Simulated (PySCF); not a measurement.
Below is a simulated gas-phase C 1s photoelectron spectrum of `C/N=C/[BH2-][PH3+]`.

Every computed line was given a Gaussian of 0.6 eV full width at half maximum and an area set by the number of equivalent atoms; the highest printed point is 100. Method: PySCF 2.14.0, delta-SCF UKS SCAN, pcX-2 on the ionised atom, pcseg-1 elsewhere, spin-free X2C.

binding energy (eV), intensity and a bar:
```
    289.7          0 
    289.8          1 
    289.9          4 #
    290.0          9 ###
    290.1         20 ######
    290.2         36 ###########
    290.3         57 #################
    290.4         77 #######################
    290.5         92 ############################
    290.6         99 ##############################
    290.7        100 ##############################
    290.8         99 ##############################
    290.9        100 ##############################
    291.0        100 ##############################
    291.1         94 ############################
    291.2         80 ########################
    291.3         60 ##################
    291.4         39 ############
    291.5         22 ######
    291.6         10 ###
    291.7          4 #
    291.8          2 
    291.9          0
```

Task: How many maxima does the curve show, and how many computed lines lie under it?

Result: The curve has 2 maxima (at 290.7 and 290.9 eV). Under it lie 2 lines from 2 inequivalent carbon sites.

Task: Decompose the envelope and assign each component. Numbering: `[CH3:1]/[N:2]=[CH:3]/[BH2-:4][PH3+:5]`.

Result: 
```csv
position (eV),relative area,line,atoms,environment
290.54,1,C 1s,C3,C=N carbon
291.08,1,C 1s,C1,N-methyl carbon
```

Task: What are the centre and the root-mean-square width of the whole band?

Result: The area-weighted mean of the lines is 290.81 eV. Their own spread about it is 0.27 eV (rms) and each Gaussian has σ = 0.6/2.355 = 0.25 eV; the variances add, which gives 0.37 eV.

Task: Above which line width would these two lines show one maximum?

Result: Two equal Gaussians merge once their distance is under 2σ = FWHM/1.177. With 0.54 eV between them that is a full width over 0.64 eV.

Lowest listed C 1s: C3, bonded to N (double bond), H and B. Highest, 0.54 eV above it: C1, bonded to N and 3 H. Summing the Pauling electronegativity differences to the bonded atoms, each weighted by its formal bond order, gives +0.12 for the lowest site and -0.56 for the highest; the largest sum, +0.12, belongs to C3, 0.54 eV below the top. The smallest sum, -0.56, belongs to C1, 0.54 eV above the lowest.

No satellites, vibrations or lifetime broadening are included. The unrestricted hole states depart most from a pure doublet (⟨S²⟩ = 0.75; over 0.85 named) for C 1s of C3 (0.86), which makes this value less certain. One conformer (not necessarily the lowest) at the PBE0-D3(BJ)/def2-SVP geometry, without solvent, vibrations or thermal averaging.

Hardware: an Arm Neoverse V1 with one thread, no GPU, shared host with 32 logical CPUs at a one-minute load of 35. Cost: 41 s wall, 0.64 GiB resident at most.

The values belong to the conformer `[CH3:1]/[N:2]=[CH:3]/[BH2-:4][PH3+:5]`: N2–C3–B4–P5 0°.
